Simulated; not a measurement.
Reaction (formal exchange of groups at a B–Sb bond): `Cl[BH][SbH2]` + `C1CO1` → `ClBC1CO1` + `[SbH3]`

Calculated with an electronic-structure code (gas phase, PBE0-D4/def2-TZVP geometries, no zero-point term in ΔE). CCSD(T)/CBS is the MP2 limit (def2-TZVPP, def2-QZVPP) plus CCSD(T) − MP2 in def2-TZVPP, frozen cores. Functionals use def2-TZVPP. B3LYP here is the variant with VWN-RPA as its local correlation; programs differ in this. HSE06 is defined as in plane-wave codes. def2 core potentials past Kr. For Sb outer-core shells are correlated without core-valence functions, which leaves a few kJ/mol of doubt a bond. One conformer a species, not always the lowest.

| level | ΔE (kcal/mol) | difference from CCSD(T)/CBS |
| --- | --- | --- |
| LDA (SPW92) | -4.3 | -3.2 |
| revPBE-D4 | -2.7 | -1.6 |
| BLYP-D4 | -3.3 | -2.2 |
| r2SCAN-D4 | -3.0 | -1.9 |
| B97M-V | -5.4 | -4.3 |
| PBE0-D4 | -2.1 | -1.0 |
| B3LYP-D4 | -3.0 | -1.9 |
| r2SCANh-D4 | -2.9 | -1.8 |
| r2SCAN0-D4 | -2.6 | -1.5 |
| HSE06-D4 | -2.0 | -0.9 |
| BHLYP-D4 | -2.7 | -1.6 |
| ωB97X-V | -2.9 | -1.8 |
| ωB97M-V | -3.3 | -2.2 |
| B2PLYP | -2.4 | -1.3 |
| PBE-QIDH | -1.7 | -0.6 |
| revPBE | -1.2 | -0.1 |
| BLYP | -2.7 | -1.6 |
| r2SCAN | -2.9 | -1.8 |
| PBE0 | -1.9 | -0.8 |
| B3LYP | -2.7 | -1.6 |
| r2SCANh | -2.8 | -1.7 |
| r2SCAN0 | -2.5 | -1.4 |
| HSE06 | -1.9 | -0.8 |
| BHLYP | -3.0 | -1.9 |
| CAM-B3LYP | -3.6 | -2.5 |
| LC-ωPBE | -2.2 | -1.1 |
| RPA@PBE/def2-TZVPP | -2.3 | -1.2 |
| HF/def2-SVP | -3.6 | -2.5 |
| MP2/def2-SVP | -4.0 | -2.9 |
| CCSD/def2-SVP | -3.9 | -2.8 |
| CCSD(T)/def2-SVP | -4.0 | -2.9 |
| MP2/def2-TZVPP | -1.6 | -0.5 |
| SCS-MP2/def2-TZVPP | -1.9 | -0.8 |
| CCSD/def2-TZVPP | -2.2 | -1.1 |
| CCSD(T)/def2-TZVPP | -2.3 | -1.2 |
| HF/def2-QZVPP | -2.3 | -1.2 |
| MP2/def2-QZVPP | -0.9 | 0.2 |
| SCS-MP2/def2-QZVPP | -1.2 | -0.1 |
| HF/CBS(def2) | -2.3 | -1.2 |
| MP2/CBS(def2) | -0.4 | 0.7 |
| CCSD(T)/CBS | -1.1 | 0 |

Largest T1 diagnostic among the species: 0.015.

At CCSD(T), def2-SVP lies −2.9 kcal/mol from the extrapolated value and def2-TZVPP −1.2 kcal/mol. Leaving LDA and LC-ωPBE aside and taking each functional with its dispersion term where it has one, the values spread over 3.7 kcal/mol, from B97M-V to PBE-QIDH. LDA lies −2.2 kcal/mol from PBE without D4.

CCSD(T)/CBS has its own doubt, a few kJ/mol and more with outer-core shells, so smaller differences from it don't rank the levels.

Wall-clock times of runs on species here (4 to 9 atoms): BLYP-D4/def2-TZVPP single point (4 runs), 0.35 to 3.5 s each; PBE0-D4/def2-TZVPP single point (4 runs), 0.35 to 4.4 s each; r2SCAN-D4/def2-TZVPP single point (4 runs), 0.75 to 8 s each; r2SCANh-D4/def2-TZVPP single point (4 runs), 1.9 to 19 s each; CCSD(T)/def2-QZVPP single point, 8.5 s; PBE0-D4/def2-TZVP vibrational analysis (4 runs), 3.5 s to 3.1 min each. They ran on 2 threads of Arm Neoverse V1 or Arm Neoverse V2 (where recorded). Some hosts were shared, and the program was a development build.
